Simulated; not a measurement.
The gradient vanishes at this geometry of H2Sn (point group C2v).

```xyz
3

Sn     0.0102     0.5821    -0.0008
H     -1.5046    -0.2649    -0.0002
H      1.4946    -0.3171     0.0011
```
Charge 0, spin multiplicity 3.

Task: Is this stationary point a minimum or a saddle point for PBE/def2-TZVP with def2 ECPs, unrestricted as run? Give the evidence from the Hessian.

Result: Minimum. Modes (cm⁻¹): 639, 1706, 1798. At this level the state lies 116.0 kJ/mol above the end found at multiplicity 1. At this point <S²> = 2.00. Spin–orbit coupling is left out, which matters for heavy atoms.
